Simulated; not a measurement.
Consider the ligand exchange at the Si–C bond: `BSC(=C)[SiH3]` + `O[Si]1(Cl)CO1` → `[SiH3]O[Si]1(Cl)CO1` + `BSC=C`.

Isolated molecules relaxed with PBE0-D4/def2-TZVP; ΔE leaves out vibrations. CBS: MP2 limit from def2 TZ/QZ plus the TZ coupled-cluster correction, frozen cores. Each species was taken in one conformer, which may not be the lowest.

`BSC(=C)[SiH3]`:

Z-matrix (Å, degrees):
```
Si
C 1 1.873
H 1 1.484 2 111.3
H 1 1.486 2 105.9 3 -119.0
H 1 1.484 2 111.3 3 122.0
S 2 1.768 1 122.7 3 -61.2
C 2 1.334 1 120.3 3 118.9
B 6 1.753 2 107.8 1 0.2
H 7 1.085 2 120.9 1 -0.0
H 7 1.087 2 122.2 1 180.0
H 8 1.191 6 115.1 2 -180.0
H 8 1.191 6 122.5 2 0.0
```

`O[Si]1(Cl)CO1`:

```xyz
8

O     0.548   -1.844   -0.046
Si   -0.319   -0.503    0.226
Cl   -1.776   -1.033    1.514
C     0.200    1.194    0.012
O    -0.679    0.496   -1.012
H     1.177   -1.810   -0.770
H     1.163    1.474   -0.409
H    -0.315    2.027    0.486
```

`[SiH3]O[Si]1(Cl)CO1`:

Z-matrix (Å, degrees):
```
Si
O 1 1.648
H 1 1.482 2 108.3
H 1 1.481 2 108.0 3 -119.3
H 1 1.483 2 109.8 3 120.3
Si 2 1.601 1 150.2 3 -110.7
C 6 1.783 2 124.6 1 161.3
Cl 6 2.028 2 109.3 1 2.4
O 6 1.627 2 119.2 1 -136.0
H 7 1.088 6 122.3 2 5.6
H 7 1.087 6 122.9 2 -160.3
```

`BSC=C`:

Cartesian coordinates in Å:
```
B -0.650 1.486 1.347
S -1.139 0.172 0.290
C 0.358 -0.427 -0.404
C 0.387 -1.430 -1.270
H 0.500 1.784 1.458
H -1.528 2.042 1.928
H 1.258 0.082 -0.074
H -0.516 -1.934 -1.595
H 1.329 -1.775 -1.679
```

```
        level  ΔE (eV)
HF/def2-QZVPP    -1.39
 HF/CBS(def2)    -1.39
```

Q: What does CCSD(T)/CBS give? (Estimate.)

A: the program gave: -1.05 eV. The listed levels differ from it by -0.34, -0.34 eV.

Largest T1 diagnostic among the species: 0.014.

The D4 term adds +0.06 eV with B3LYP and +0.03 eV with PBE0; it sums over pairs of atoms, weighted by their polarisabilities, and B3LYP, whose exchange is more repulsive, gets the larger term. In def2-TZVPP, CCSD(T) changes the Hartree–Fock value by +0.33 eV (the triples alone add +0.06 eV) and MP2 changes it by +0.34 eV. From PBE to PBE0 (25 % exact exchange), in def2-TZVPP and without D4, ΔE moves by −0.06 eV.

B3LYP here is the variant with VWN-RPA as its local correlation; programs differ in this.

CCSD(T)/CBS has its own doubt, a few kJ/mol and more with outer-core shells, so smaller differences from it don't rank the levels.

Wall times of runs on species here (8 to 12 atoms): PBE0-D4/def2-TZVPP single point (4 runs), 2.6 to 4.4 s each on 2 to 4 threads; MP2/def2-QZVPP single point (4 runs), 18 to 32 s each on 2 to 4 threads; PBE0-D4/def2-TZVP relaxation (4 runs), 20 s to 1.9 min each on 2 to 4 threads; PBE0-D4/def2-TZVP vibrational analysis (2 runs), 1.8 to 2.3 min each on 2 threads; CCSD(T)/def2-TZVPP single point (4 runs), 49 s to 5 min each on 2 to 4 threads. They ran on various AMD EPYC and Arm Neoverse processors. The hosts were shared with other jobs. The program was a development build.
